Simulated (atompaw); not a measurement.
## How hard is this astatine PAW (atompaw) potential?

At (Z = 85), PAW, made with atompaw 4.2.0.5 (PBEsol, scalar-relativistic). Core [Xe] 4f14 5d10, reference 6s1 6p6. Waves: 6s (bound): rc 2.00 bohr; 6s channel at -1.05 Ry: rc 2.00 bohr; 6p (bound): rc 2.00 bohr; 6p channel at -0.1 Ry: rc 2.00 bohr. Local part: bessel scheme, radius 1.70 bohr. Core correction: smooth core density matched at 1.40 bohr. Augmentation charge: sinc compensation charge, radius 1.60 bohr; PAW radius 2.00 bohr; waves and projectors: custom polynom vanderbiltortho.

The pseudo-atom Hamiltonian at the reference potential is diagonalised in spherical Bessel functions j_l(qr) that vanish at 20 bohr, with q² up to the cutoff. All-electron valence levels (Ry): 6s -1.4980, 6p -0.5375.

**Question.** How do the lowest levels (Ry) of each channel move with the cutoff, and are there ghosts?

**Answer.**

| cutoff (Ry) | s #1 | p #1 | p #2 | p #3 | d #1 | d #2 | f #1 | f #2 | Σ f·Δε (mRy) |
| --- | --- | --- | --- | --- | --- | --- | --- | --- | --- |
| 8 | -1.4837 | -0.5336 | 0.0276 | 0.1184 | -0.1610 | 0.0719 | 0.1147 | 0.2396 | 37.8 |
| 10 | -1.4904 | -0.5350 | 0.0276 | 0.1184 | -0.2125 | 0.0708 | 0.1147 | 0.2396 | 23.2 |
| 15 | -1.4970 | -0.5372 | 0.0276 | 0.1183 | -0.2668 | 0.0700 | 0.1147 | 0.2395 | 3.2 |
| 18 | -1.4975 | -0.5372 | 0.0275 | 0.1174 | -0.2787 | 0.0698 | 0.1147 | 0.2395 | 2.3 |
| 25 | -1.4977 | -1.7284 | -0.5372 | 0.0276 | -0.2816 | 0.0697 | 0.1147 | 0.2395 | 2.5 |
| 30 | -1.4980 | -1.9090 | -0.5374 | 0.0276 | -0.2817 | 0.0697 | 0.1147 | 0.2395 | 1.2 |
| 40 | -1.4980 | -1.9243 | -0.5375 | 0.0276 | -0.2817 | 0.0697 | 0.1147 | 0.2395 | 0.2 |
| 45 | -1.4980 | -1.9335 | -0.5375 | 0.0276 | -0.2817 | 0.0697 | 0.1147 | 0.2395 | 0.1 |
| 400 | -1.4981 | -1.9442 | -0.5375 | 0.0276 | -0.2817 | 0.0697 | 0.1147 | 0.2395 | 0.0 |

Result: ghost states, extra bound levels that the all-electron valence spectrum of the same l lacks: p at -26.5 eV, d at -3.8 eV (a true bound ghost makes a file unfit for plane-wave use); 10 mRy is reached at 15 Ry and 1 mRy at 35 Ry.

Time and hardware: the atompaw run behind this took 20 s (wall time) on one thread (processor not recorded).
